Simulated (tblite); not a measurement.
C9H16P (charge +1).
Cartesian coordinates in Å at the GFN2-xTB level; atoms count from 1:
```xyz
26
C9H16P angstrom
C      4.3216   -0.2797    0.3041
C      3.3429   -0.9334    0.5226
C      2.1515   -1.7211    0.7718
P      0.7583   -0.9669   -0.1517
C     -0.9896   -0.9353    0.3512
C     -2.0894   -1.0517   -0.6794
C     -3.3956   -0.5004   -0.1123
C     -0.2053    0.3726    0.5854
C     -0.4181    1.6350   -0.2197
C      0.8753    2.4409   -0.2713
H      5.1991    0.2734    0.1353
H      1.8875   -1.7108    1.8359
H      2.2964   -2.7570    0.4451
H      0.9839   -0.7451   -1.4876
H     -1.1984   -1.4976    1.2601
H     -1.8245   -0.5130   -1.5913
H     -2.2269   -2.1032   -0.9391
H     -4.1870   -0.6031   -0.8487
H     -3.2986    0.5507    0.1436
H     -3.6875   -1.0498    0.7789
H      0.0256    0.5710    1.6308
H     -1.2035    2.2299    0.2499
H     -0.7412    1.3960   -1.2344
H      0.7464    3.3291   -0.8821
H      1.6796    1.8384   -0.6984
H      1.1766    2.7537    0.7249
```

Computed with GFN2-xTB (tblite): harmonic, unscaled wavenumbers at the GFN2-xTB geometry, gas phase. The method is semi-empirical: single wavenumbers can be off by several per cent or more. Modes of hydrogen on phosphorus can be 10 to 20 % off. One conformer, not necessarily the lowest.

Harmonic wavenumbers (cm⁻¹): 25.3, 41.6, 74.9, 86.6, 120.3, 141.4, 160.9, 167.2, 217.8, 224.1, 291.1, 295.7, 303.5, 336.5, 399.9, 468.0, 548.3, 639.0, 668.1, 694.4, 733.9, 737.8, 768.4, 803.7, 840.0, 844.4, 868.2, 956.8, 974.1, 978.0, 1001.2, 1030.2, 1045.5, 1063.7, 1067.2, 1087.8, 1095.5, 1151.8, 1167.7, 1186.8, 1221.7, 1225.6, 1251.7, 1280.6, 1311.2, 1327.6, 1350.1, 1415.5, 1419.8, 1466.3, 1473.6, 1483.4, 1487.3, 1489.7, 1492.8, 2277.8, 2430.3, 2911.6, 2920.1, 2970.0, 2977.6, 2979.0, 2983.6, 2988.5, 2991.4, 2997.0, 3053.2, 3054.0, 3060.2, 3065.6, 3068.9, 3379.5.

A = 1795, B = 666.4, C = 518.8 MHz; mass 155.099 u (most abundant isotopes); point group C1, symmetry number 1.

**Question.** Zero-point energy?

**Answer.** Half the sum of the wavenumbers: 48056 cm⁻¹ = 574.88 kJ/mol.

**Question.** Give the ideal-gas entropy at 350 K and 1 bar in the rigid-rotor, harmonic-oscillator model (classical rotation).

**Answer.** Translation 175.10, rotation 130.15, vibration 221.57: S = 526.8 J/(mol K).

**Question.** And Cp and H(350 K) − H(0)?

**Answer.** Cp = 242.55 J/(mol K), of which vibrations give 209.29 (their classical limit is 72 R = 598.6); H(350 K) − H(0) = 50.07 kJ/mol without the zero-point energy, 38.43 from vibrations.

**Question.** Blend soft modes into free rotors: weight 1/[1 + (100 cm⁻¹/ν̃)⁴] for the oscillator and the rest for a rotor with moment μB/(μ + B), μ = h/(8π²ν), B = 10⁻⁴⁴ kg m². What vibrational entropy results?

**Answer.** 199.18 J/(mol K) in place of 221.57, which changes −T·S at 350 K by +7.83 kJ/mol.

**Question.** What must be added to the electronic energy to get the Gibbs energy at 350 K and 1 bar?

**Answer.** ZPE + [H(350 K) − H(0)] − T·S = 574.88 + 50.07 − 184.38 = 440.57 kJ/mol.

**Question.** How do the functions run with temperature in this model?

**Answer.** 
| T (K) | S (J/(mol K)) | Cp (J/(mol K)) | H − H(0) (kJ/mol) | G − H(0) (kJ/mol) | ln q(vib) |
| --- | --- | --- | --- | --- | --- |
| 100 | 327.9 | 105.1 | 6.92 | -25.87 | 3.41 |
| 200 | 417.2 | 157.8 | 20.11 | -63.34 | 7.62 |
| 300 | 491.7 | 214.0 | 38.65 | -108.85 | 11.54 |
| 500 | 626.6 | 318.2 | 92.36 | -220.92 | 19.00 |
| 800 | 800.4 | 420.7 | 204.52 | -435.80 | 29.50 |
| 1000 | 899.4 | 466.2 | 293.44 | -605.98 | 35.97 |

q(vib) and H(0) count from the zero-point level.

**Question.** Which modes carry the vibrational entropy at 350 K?

**Answer.** 25.3 cm⁻¹: 27.14; 41.6 cm⁻¹: 23.01; 74.9 cm⁻¹: 18.14; 86.6 cm⁻¹: 16.95; 120.3 cm⁻¹: 14.25; 141.4 cm⁻¹: 12.94 J/(mol K); the other 66 give 109.14 together.

Hindered rotation and anharmonicity are outside this model. Other conformers, if any are populated, would add a mixing term that is left out. The structure is chiral; the term R ln 2 for an equal mix with its mirror image is left out.

Time and hardware: the GFN2-xTB harmonic vibrations run behind this (26 atoms in its input) needed 1.5 s of wall time on one thread of Arm Neoverse V1. The host was shared with other jobs, which can slow a run.
